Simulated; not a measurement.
Reactions of C3H9NSi (`CNC1C[SiH2]1`).

Calculated with an electronic-structure code (gas phase, PBE0-D4/def2-TZVP geometries, no zero-point term in ΔE). CBS: MP2 limit from def2 TZ/QZ plus the TZ coupled-cluster correction, frozen cores. This one scheme is used for every species, atoms too. Functionals use def2-TZVPP. Open shells (•) are unrestricted, without spin–orbit coupling. Spin–orbit coupling would lower the free atoms: a little for C, Si. One conformer a species, not always the lowest.

```
                                                             reaction  PBE-D4 (kcal/mol)  B2PLYP (kcal/mol)  CCSD(T)/CBS(def2) (kcal/mol)
                              `CNC1C[SiH2]1` → 3 C• + 9 H• + N• + Si•             1244.2             1206.8                        1219.0
                                        `CNC1C[SiH2]1` → `C[Si]N(C)C`              -25.6              -27.8                         -27.3
                                     `CNC1C[SiH2]1` → `C=C([SiH3])NC`              -12.5              -15.1                         -13.3
`CNC1C[SiH2]1` + `NC(=O)[SiH2]Cl` → `CNC(=O)[SiH2]Cl` + `NC1C[SiH2]1`               -1.8               -1.6                          -1.6
                          `CNC1C[SiH2]1` + H₂ → `C1C[SiH2]1` + CH₃NH₂              -17.5              -20.4                         -18.8
                                     `CNC1C[SiH2]1` → `CC(=N)C[SiH3]`              -26.3              -30.2                         -29.2
         `CNC1C[SiH2]1` + `SC[SiH2]S` → `C[SiH](S)CS` + `NC1C[SiH2]1`              -16.7              -16.8                         -17.2
                                        `CNC1C[SiH2]1` → `CC(C)[Si]N`              -35.1              -37.7                         -38.4
                        `CNC1C[SiH2]1` + H–F → `FC1C[SiH2]1` + CH₃NH₂                8.6                8.2                          11.6
                                       `CNC1C[SiH2]1` → `C=CCN[SiH3]`              -21.9              -28.8                         -27.8
```

Largest T1 diagnostic: 0.015, for `NC(=O)[SiH2]Cl`.

Wall times of runs on species here (2 to 14 atoms): PBE-D4/def2-TZVPP single point (16 runs), 0.1 to 4 s each on 2 to 4 threads, plus one NVIDIA H100 GPU for one of the runs; CCSD(T)/def2-TZVPP single point (16 runs), 0.1 s to 8.4 min each on 2 to 4 threads, plus one NVIDIA H100 GPU for one of the runs. They ran on various AMD EPYC, Arm Neoverse and Intel Xeon processors (where recorded). Some hosts and some GPUs were shared, so the times are rough. The program was a development build.
